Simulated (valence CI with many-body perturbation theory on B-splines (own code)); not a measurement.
Values are calculated unless marked as measured or tabulated.
Basis-set convergence for Og78+

Method: configuration interaction combined with many-body perturbation theory (CI+MBPT): four valence electrons over a frozen Dirac-Fock core [Kr], radial functions for each j: 7 s, 7 p, 8 d, 6 f, 4 g, 1 h, with the one-electron correlation potential Σ1, the two-electron term Σ2, the three-electron term Σ3, Breit, model QED; selected CI, second order for the rest, scaled by the run's own slope (own B-spline code, finite nucleus).

No measured spectrum was set against this ion. As an estimate, large intervals hold to a few tenths of a per cent, small ones and those within an open d or f shell to about a per cent. Only levels of the ground parity were solved; by the run's estimate the other parity begins above the list, which can be wrong where configurations are misplaced. The start configuration was taken from a lighter ion of the sequence.

The reference run has the lowest level (4d3/2^4) J=0 and an ionisation energy of 6497.75 eV. Its largest variational space holds 8720 state functions.

Levels are named by their leading jj configuration (3d3/2^4 stands for four electrons in 3d with j = 3/2), which in mixed levels can hold well under half, so a name can repeat and another be missing.

Changed runs:
A. basis 6 s, 6 p, 5 d, 5 f, 1 g
B. basis 5 s, 5 p, 4 d, 4 f

Excitation energies of the reference run in cm⁻¹, and shifts in cm⁻¹:

```
                 Level  Reference      A      B
   (4d3/2^3 4d5/2) J=1    1602200   -274   -585
   (4d3/2^3 4d5/2) J=4    1676590    -17   +253
   (4d3/2^3 4d5/2) J=2    1703580    -68   +534
   (4d3/2^3 4d5/2) J=3    1719790    -50   +574
Ionisation energy (eV)    6497.75  -0.07  -0.16
```

Time and hardware: 3 timed runs behind this took 48 to 64 s of wall time each, on one thread of Arm Neoverse N1. The hosts were shared with other jobs, which can slow a run.
